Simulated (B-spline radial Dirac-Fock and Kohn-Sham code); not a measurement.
## Mt⁴⁺: eigenvalues, ΔSCF and the reference

System: Mt⁴⁺, configuration [Rn] 5f14 6d5 (predicted ground configuration).

The density-functional columns are spherical, spin-unpolarised Dirac-Kohn-Sham results without Breit or QED terms: −ε is minus the orbital energy of the initial state and ΔSCF the difference of two total energies. The reference in the last column comes from relaxed Dirac-Fock hole states (ΔSCF) with Breit and QED corrections and a finite nucleus. All numbers are from a radial finite-basis atomic code, in eV; a selection of levels is shown. For the 1s level of heavy atoms much of the gap between ΔSCF and the reference is the Breit and QED part, -1365.4 eV here; for other levels the error of the functional can be larger.

```csv
level,PBE −ε,PBE ΔSCF,LDA −ε,LDA ΔSCF,Dirac-Fock
K,177826.3,178885.7,177700.8,178754.8,177359.9
L1,35680.9,35889.7,35657.5,35866.6,35829.4
L2,34727.2,35012.0,34713.9,34998.8,34762.8
L3,25431.2,25619.9,25428.0,25617.1,25588.2
M1,9511.3,9574.1,9505.0,9568.0,9643.9
M2,9046.8,9116.5,9043.6,9113.4,9145.6
M3,6813.8,6868.0,6813.2,6867.6,6926.4
M4,6083.0,6149.5,6083.3,6149.7,6169.4
M5,5688.2,5750.2,5688.6,5750.6,5780.4
N1,2699.3,2726.6,2696.8,2724.1,2783.3
N2,2473.9,2501.7,2472.7,2500.6,2544.7
N3,1845.0,1868.6,1844.3,1868.0,1915.1
N4,1492.7,1517.0,1492.7,1517.1,1546.7
N5,1388.2,1411.5,1388.2,1411.6,1441.9
N6,925.0,950.4,925.5,951.0,956.6
N7,894.6,919.6,895.2,920.1,927.0
O1,708.1,722.5,708.4,722.8,746.8
O2,609.1,623.3,609.8,624.0,641.3
O3,433.5,446.2,433.2,446.0,468.3
O4,289.0,301.2,289.0,301.2,313.4
O5,263.7,275.6,263.6,275.5,288.1
O6,96.04,106.7,96.27,106.9,105.2
O7,91.11,101.6,91.33,101.8,100.4
P1,154.9,163.9,155.4,164.5,169.4
P2,120.9,129.5,121.4,130.1,131.2
P3,86.74,94.38,87.09,94.75,95.66
"P4,5",46.16,52.44,46.55,52.84,50.93
```

**Question.** Order the estimates of the K (1s) level by their distance from the Dirac-Fock value, nearest first.
A. LDA −ε
B. PBE −ε
C. LDA ΔSCF
D. PBE ΔSCF

**Answer.** A (340.9 eV), B (466.5 eV), C (1394.9 eV), D (1525.9 eV).

An eigenvalue near the reference for a deep level is a cancellation of errors: it lacks relaxation, carries self-interaction and omits Breit and QED terms.

Values without a named source are computed, but for edge energies of neutral atoms, which are taken from tables.

Time and hardware: one of the runs behind this took 27 s (wall time) on one thread of Intel Xeon Platinum 8488C (Sapphire Rapids). The host was shared with other jobs, which can slow a run.
